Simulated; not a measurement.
The structure below was handed to an optimiser as a first guess. C3H10Ge (intended: SMILES C[CH2][GeH2][CH3]), torsions set: C1-C2-Ge3-C4 = -120 deg, H5-C1-C2-Ge3 = -60 deg, C2-Ge3-C4-H12 = 60 deg.

```xyz
14

C     -0.0688     1.2968    -1.5965
C     -0.6297     0.9033    -0.2379
Ge     0.6683    -0.1545     0.7612
C     -0.0768    -1.9045     1.1662
H      0.8536     1.8989    -1.4575
H     -0.8096     1.9055    -2.1566
H      0.1826     0.3891    -2.1852
H     -0.8720     1.8175     0.3437
H     -1.5561     0.3064    -0.3733
H      1.9588    -0.3223    -0.0803
H      1.0058     0.5741     2.0866
H     -0.3253    -2.4274     0.2199
H     -0.9962    -1.7820     1.7745
H      0.6655    -2.5009     1.7351
```
Charge 0, spin multiplicity 1.

Task: Describe the outcome of relaxing it with PBE0/def2-TZVP, restricted.

Result: After 5 energy evaluations the energy has fallen by 1.89 kcal/mol and the intended bonds are there. The end point (C1): first-order saddle, 62i cm⁻¹. The set torsions now read -120, -60, 59°. The lowest imaginary mode moves mainly H5, H7, H9, H8, H12.
Pushed off the saddle, the structure relaxes by a further 1.18 kcal/mol and now the bonds are those of the previous point (now against before: another conformation, C–C–Ge–C torsions 180° against 120°). The end point (Cs): minimum. The set torsions now read 180, -60, 60°.

Final geometry:
Distances (Å): C1–C2 1.523, C1–H5 1.093, C1–H6 1.094, C1–H7 1.093, C2–Ge3 1.963, C2–H8 1.094, C2–H9 1.094, Ge3–C4 1.956, Ge3–H10 1.546, Ge3–H11 1.546, C4–H12 1.091, C4–H13 1.091, C4–H14 1.091; angles (°): C2–C1–H5 111.5, C2–C1–H6 111.6, C2–C1–H7 111.5, H5–C1–H6 107.4, H5–C1–H7 107.3, H6–C1–H7 107.4, C1–C2–Ge3 113.6, C1–C2–H8 110.6, C1–C2–H9 110.6, Ge3–C2–H8 107.6, Ge3–C2–H9 107.6, H8–C2–H9 106.4, C2–Ge3–C4 111.4, C2–Ge3–H10 109.2, C2–Ge3–H11 109.2, C4–Ge3–H10 109.7, C4–Ge3–H11 109.7, H10–Ge3–H11 107.6, Ge3–C4–H12 110.4, Ge3–C4–H13 110.4, Ge3–C4–H14 110.5, H12–C4–H13 108.5, H12–C4–H14 108.5, H13–C4–H14 108.4.

Bonds are judged by distance (1.2 times the sum of covalent radii, 1.32 for bridging hydrogen, 1.5 where pieces are held stiffly; atoms across a flat four-ring of two O, N, S or halogen bridges, and doubly bridged s-block atoms, are not joined).
